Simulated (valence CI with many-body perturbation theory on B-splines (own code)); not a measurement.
# Pa²⁷⁺: calculated level list

Calculated by valence CI with perturbative core correlation (CI+MBPT): four valence electrons over a frozen Dirac-Fock core [Kr] 4d10 4f14, a basis of 11 s, 11 p, 9 d, 7 f, 5 g, 2 h, 1 i functions for each j, with the one-electron correlation potential Σ1, the two-electron term Σ2, the three-electron term Σ3, Breit, model QED; selected CI, second order for the rest (own B-spline code, finite nucleus).

No measured spectrum was set against this ion. As an estimate, large intervals hold to a few tenths of a per cent, small ones and those within an open d or f shell to about a per cent. The list stops below the first excitations out of the core.

Levels 1 to 7 of 7, with energies above the lowest level, (5s^2 5p1/2^2) J=0. "Leading %" is the weight of the configuration and term that name the level; weights of strongly mixed levels are sums over their largest components and can fall short. In the jj column 3d3/2^4 stands for four electrons in 3d with j = 3/2. Lifetimes count E1, E2, E3, M1 and M2 decay at the calculated energies, and are blank where another channel may lead or the interval is too uncertain; long ones can be off by a factor of two.

```tsv
No.	Configuration	Term	J	E (cm⁻¹)	Leading %	g	Lifetime	Leading jj
1	5s2.5p2	3P	0	0	70			5s^2 5p1/2^2 (99 %)
2	5s2.5p2	3P	1	494090	100	1.499	692 ns	5s^2 5p1/2 5p3/2 (100 %)
3	5s2.5p2	1D	2	514500	64	1.178	6.90 μs	5s^2 5p1/2 5p3/2 (99 %)
4	5s.5p3	3P°	2	1009000	46	1.561	61.8 ps	5s 5p1/2^2 5p3/2 (97 %)
5	5s2.5p2	3P	2	1024700	63	1.318	357 ns	5s^2 5p3/2^2 (99 %)
6	5s2.5p2	1S	0	1069200	69		288 ns	5s^2 5p3/2^2 (99 %)
7	5s.5p3	3D°	1	1076200	35	1.083	3.71 ps	5s 5p1/2^2 5p3/2 (95 %)
```

The ionisation energy to 5s2.5p 2P°_1/2 of the next ion comes out as 866.64 eV (NIST: 880 ± 40 eV (theoretical)). All 7 levels together are meant to be complete up to 1180700 cm⁻¹.

The run behind this needed 71 s of wall time on one thread of Intel Xeon 6975P-C (Granite Rapids). The host was shared with other jobs, which can slow a run.
